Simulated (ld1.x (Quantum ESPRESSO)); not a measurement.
## Plane-wave convergence, TM potential for N

| Property | Result |
| --- | --- |
| Element | nitrogen (N) |
| Generator | ld1.x (Quantum ESPRESSO) 7.5 |
| Type | norm-conserving Troullier–Martins (Kleinman–Bylander form) |
| Functional | LDA (PZ) |
| Relativity | non-relativistic |
| Frozen core | [He] |
| Valence charge | 5 |
| Reference configuration | 2s2 2p3 |
| Partial waves | 2s (bound): rc 1.10 bohr; 3d channel at 0.05 Ry: rc 2.30 bohr; 2p (bound): rc 2.55 bohr |
| Local potential | the p channel |
| Core correction | Bessel-smoothed model core inside 0.75 bohr |

The pseudo-atom Hamiltonian at the reference potential is diagonalised in spherical Bessel functions j_l(qr) that vanish at 20 bohr, with q² up to the cutoff. All-electron valence levels (Ry): 2s -1.3522, 2p -0.5326.

Q: How do the lowest levels (Ry) of each channel move with the cutoff, and are there ghosts?

A:

| cutoff (Ry) | s #1 | d #1 | d #2 | p #1 | p #2 | f #1 | Σ f·Δε (mRy) |
| --- | --- | --- | --- | --- | --- | --- | --- |
| 8 | -1.2774 | 0.0777 | 0.1834 | -0.2054 | 0.0444 | 0.1198 | 1131.4 |
| 18 | -1.2937 | 0.0776 | 0.1833 | -0.5136 | 0.0390 | 0.1198 | 173.9 |
| 35 | -1.3401 | 0.0776 | 0.1833 | -0.5324 | 0.0388 | 0.1198 | 24.8 |
| 55 | -1.3499 | 0.0776 | 0.1833 | -0.5326 | 0.0388 | 0.1198 | 4.7 |
| 90 | -1.3511 | 0.0776 | 0.1833 | -0.5326 | 0.0388 | 0.1198 | 2.3 |
| 140 | -1.3522 | 0.0776 | 0.1833 | -0.5326 | 0.0388 | 0.1198 | 0.2 |
| 400 | -1.3522 | 0.0776 | 0.1833 | -0.5326 | 0.0388 | 0.1198 | 0.0 |

Result: no extra level below or beside the all-electron valence levels (s, d, p, f tested); 10 mRy is reached at 45 Ry and 1 mRy at 110 Ry.

Its largest configuration-test error is +3495 meV.

Time and hardware: the calculation behind this took 1.5 s of wall time on one thread (processor not recorded).
